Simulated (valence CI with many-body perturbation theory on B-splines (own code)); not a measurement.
## Questions on Cn106+

Method: relativistic CI+MBPT: four valence electrons over a frozen Dirac-Fock core [He], a basis of 9 s, 9 p, 8 d, 6 f, 3 g, 1 h functions for each j, with the one-electron correlation potential Σ1, the two-electron term Σ2, the three-electron term Σ3, Breit, model QED; selected CI, second order for the rest, scaled by the run's own slope (own B-spline code, finite nucleus).

The last digits are not significant, and no measured levels were compared; by estimate large intervals hold to a few tenths of a per cent, small ones and those within an open d or f shell to about a per cent. The start configuration was taken from a lighter ion of the sequence.

Levels are named by their leading jj configuration (3d3/2^4 stands for four electrons in 3d with j = 3/2), which in mixed levels can hold well under half, so a name can repeat and another be missing.

Rates and lifetimes use the calculated energies. Strong lines usually hold to 10 to 20 %, long lifetimes can be off by a factor of two.

What is the ground level?

(2s^2 2p1/2^2) J=0, composition 67 % 2s2 2p2 3P + 33 % 2s2 2p2 1S.

How well does LS coupling describe the low levels?

Among the lowest 20 levels the leading LS term, summed over configurations, holds 68 % on average. For single configurations the figures are 68 % in LS and 100 % in jj coupling. Terms mix most in the J = 1 level at 11930 eV, where the leading one holds 33 %.

Name the longest-lived excited levels whose lifetime is computed, and their main decay.

(2s 2p1/2^2 2p3/2) J=2 at 11764 eV lives 7.89 ps, mostly by M2 to (2s^2 2p1/2^2) J=0; (2s^2 2p1/2 2p3/2) J=2 at 11230 eV lives 3.85 ps, mostly by E2 to (2s^2 2p1/2^2) J=0.

What is the ionisation energy?

52472 eV.

What are the static dipole polarisabilities of the lowest levels?

(2s^2 2p1/2^2) J=0 4.40e-06 bohr³, of which the core gives 2.24e-08.

The run behind this needed 14 s on one thread of Intel Xeon Platinum 8559C (Emerald Rapids). The host was shared with other jobs.
